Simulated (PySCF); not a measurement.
Species: C8H10BO (charge -1).
Numbering: `[CH3:1][B:2]([CH3:3])[c:4]1[cH:5][cH:6][c:7]([O-:8])[cH:9][cH:10]1` (hydrogens: H11, H12, H13 on C1; H14, H15, H16 on C3; H17 on C5; H18 on C6; H19 on C9; H20 on C10)

Computed, not measured: PBE0-D3(BJ)/def2-SVP geometry optimisation, gas phase in PySCF.

Entries marked ? are missing. Bonds in one row agree within 0.01 Å.

```json
{"coordinate": "C1–B2, B2–C3", "value": "1.604 Å"}
{"coordinate": "B2–C4", "value": "1.517 Å"}
{"coordinate": "C4–C5, C4–C10", "value": "?"}
{"coordinate": "C5–C6, C9–C10", "value": "?"}
{"coordinate": "C6–C7, C7–C9", "value": "?"}
{"coordinate": "C7–O8", "value": "?"}
{"coordinate": "C1–H11 and 5 like bonds", "value": "1.104 Å"}
{"coordinate": "C5–H17, C10–H20", "value": "1.097 Å"}
{"coordinate": "C6–H18, C9–H19", "value": "1.096 Å"}
{"coordinate": "C1–B2–C3", "value": "118.2°"}
{"coordinate": "C1–B2–C4", "value": "?"}
{"coordinate": "B2–C4–C5", "value": "122.9°"}
{"coordinate": "C5–C4–C10", "value": "?"}
{"coordinate": "C4–C5–C6", "value": "123.6°"}
{"coordinate": "C5–C6–C7", "value": "?"}
{"coordinate": "C6–C7–O8", "value": "123.3°"}
{"coordinate": "C6–C7–C9", "value": "113.5°"}
```

Task: Estimate the withheld lengths and angles.

Result: 
- C4–C5, C4–C10 = 1.429 Å, aromatic (substituted aromatic carbon to aromatic CH carbon); 0.03 Å below the sum of covalent radii, 1.46 Å.
- C5–C6, C9–C10 = 1.373 Å, aromatic (both ends aromatic CH carbon); 0.09 Å below the sum of covalent radii, 1.46 Å.
- C6–C7, C7–C9 = 1.456 Å, aromatic (aromatic CH carbon to aromatic carbon bearing oxygen); equal to the sum of covalent radii, 1.46 Å.
- C7–O8 = 1.244 Å, drawn single (aromatic carbon bearing oxygen to aryloxide oxygen); 0.15 Å below the sum of covalent radii, 1.39 Å.
- C1–B2–C4 = 120.9°, at the three-coordinate boron; the outer atoms are 2.716 Å apart.
- C5–C4–C10 = 114.3°, at the substituted aromatic carbon, inside a 6-membered ring; the outer atoms are 2.401 Å apart.
- C5–C6–C7 = 122.5°, at the aromatic CH carbon, inside a 6-membered ring; the outer atoms are 2.481 Å apart.

Radii are Cordero's, carbon taken as 0.76, 0.73 or 0.69 Å for four, three, and two or fewer neighbours.

Stationary, but not proved a minimum. The geometry's basis has no diffuse functions, a weakness for an anion.

The values belong to the conformer `[CH3:1][B:2]([CH3:3])[c:4]1[cH:5][cH:6][c:7]([O-:8])[cH:9][cH:10]1`: C1–B2–C4–C5 180°.

Run time: the PBE0-D3(BJ)/def2-SVP geometry optimisation behind this (20 atoms in its input) took 1.8 min on one thread of Intel Xeon Platinum 8488C, with a peak memory of 0.87 GiB. The host was shared, so the time is rough.
